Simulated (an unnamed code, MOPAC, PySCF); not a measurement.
Noncovalent pair: H2O (SMILES O) (first 3 atoms) with C3H6O (SMILES CC(C)=O); geometry from B3LYP-D3(BJ)/def2-TZVP, rigid monomers moved along the line of their centres of mass till H2···O7 is 2.17 Å.
(charge 0, multiplicity 1):
```xyz
13

O     -0.71713     0.58541     0.45083
H     -0.62532    -0.06652     1.16800
H     -0.58809     0.09518    -0.36622
C      0.39093     1.21499     3.81164
C      0.23006    -0.27431     3.98000
C      0.58758    -0.85131     5.32683
O     -0.17374    -0.98736     3.08275
H      1.33590     1.55206     4.24228
H      0.32328     1.49831     2.76384
H     -0.40707     1.71585     4.36815
H      0.28388    -1.89370     5.38498
H      1.66908    -0.77967     5.47254
H      0.12158    -0.27502     6.12902
```

Interaction energies are E(AB) − E(A) − E(B) at the monomers' geometry in the complex; basis-set methods are counterpoise corrected. Rows marked so take none.

Frozen-core correlation. Rows in 6-311+G**, 6-31G*, STO-3G carry no dispersion term and start afresh at each structure (6-31G* with six Cartesian d functions). The state that PM3, PM6, PM7 reach isn't checked; PM7 holds dispersion and hydrogen-bond terms.

Codes used: unnamed code (Gaussian basis) for Hartree–Fock, density functionals and correlated methods; MOPAC for PM3, PM6, PM7 (differences of heats of formation); PySCF for 6-311+G** rows, 6-31G* rows, STO-3G rows, the dispersion terms.

Other levels give for the interaction energy: PBE/def2-TZVPPD -5.67; B3LYP/def2-TZVPPD -5.20; B3LYP-D3(BJ)/def2-TZVPPD -6.36; wB97M-V/def2-TZVPPD -6.18; CCSD(T)/aug-cc-pVDZ -5.63 kcal/mol.

Common cheap choices:

```tsv
level	interaction energy (kcal/mol)
PM3	-2.02
PM6	-4.78
PM7	-5.79
HF/STO-3G (no counterpoise)	-3.32
HF/6-31G*	-5.04
HF/6-31G* (no counterpoise)	-6.39
B3LYP/6-31G* (no counterpoise)	-7.59
B3LYP/6-311+G** (no counterpoise)	-5.83
```

The unnamed code is a program for electronic structure.
